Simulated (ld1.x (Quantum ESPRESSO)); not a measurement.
# Pseudopotential generation for niobium: RRKJ, PBE, scalar-relativistic.

Input for ld1.x (Quantum ESPRESSO) 7.5:

```
&input
   title='Nb', zed=41., rel=1, dft='PBE', iswitch=3,
   config='[Kr] 4d4 5s1 5p0',
   nld=3, rlderiv=4.30, eminld=-2.0, emaxld=5.0, deld=0.02
 /
 &inputp
   pseudotype=2, tm=.false., lloc=-1, rcloc=1.95,
   nlcc=.true., new_core_ps=.true.,
   file_pseudopw='Nb.UPF', file_wfcaegen='ae.wfc', file_wfcncgen='nc.wfc', file_beta='beta', file_chi='chi'
 /
3
5S  1  0   1.00   0.00  2.90  2.90  0.0
5P  2  1   0.00   0.00  3.95  3.95  0.0
4D  3  2   4.00   0.00  1.45  1.45  0.0
 &test
   configts(1)='4d4 5s1 5p0'
 /
```

Command:

```bash
ld1.x < Nb.in > Nb.out
```

The program printed (shortened: banner, matrices, multipoles, cross overlaps and the repeated all-electron block are left out):

```
[... start of the log left out ...]
     s(2P/2P) =  1.000000  <r> =   0.1377  <r2> =    0.0232  r(max) =   0.1066
     s(3S/3S) =  1.000000  <r> =   0.4432  <r2> =    0.2251  r(max) =   0.3961
     s(3P/3P) =  1.000000  <r> =   0.4458  <r2> =    0.2314  r(max) =   0.3912
     s(4S/4S) =  1.000000  <r> =   1.1592  <r2> =    1.5246  r(max) =   1.0371
     s(4P/4P) =  1.000000  <r> =   1.3033  <r2> =    1.9519  r(max) =   1.1179
     s(3D/3D) =  1.000000  <r> =   0.4330  <r2> =    0.2261  r(max) =   0.3325
     s(4D/4D) =  1.000000  <r> =   2.2153  <r2> =    6.2771  r(max) =   1.4902
     s(5S/5S) =  1.000000  <r> =   3.7295  <r2> =   16.0135  r(max) =   3.0769
     s(5P/5P) =  1.000000  <r> =   5.4740  <r2> =   35.3447  r(max) =   4.2585

     ------------------------ End of All-electron run ------------------------

     --------------------- Generating NC pseudopotential ---------------------

      Generating local potential from pseudized AE potential:
      Matching radius rcloc =   1.9500

      Local pseudo, rcloc= 1.938 Estimated cut-off energy=     6.68 Ry

      Computing core charge for nlcc:

       r > 1.65 : true rho core
      Core charge pseudized with two Bessel functions
      Integrated core pseudo-charge :  11.51
     Message from routine compute phi:
     negative determinant

      ld=   0.088027 f2ae -0.292603 faenor  0.292352
           0        1228        1227   100.62773679138654

 %%%%%%%%%%%%%%%%%%%%%%%%%%%%%%%%%%%%%%%%%%%%%%%%%%%%%%%%%%%%%%%%%%%%%%%%%%%%%%
     Error in routine compute_chi (1):
     n is too large
 %%%%%%%%%%%%%%%%%%%%%%%%%%%%%%%%%%%%%%%%%%%%%%%%%%%%%%%%%%%%%%%%%%%%%%%%%%%%%%

     stopping ...
```

The run stopped because the Bessel-function wave could not be built (negative determinant in compute_phi), and the routine for χ then failed on it.

The run took about 0.16 s on one core of a shared server CPU.
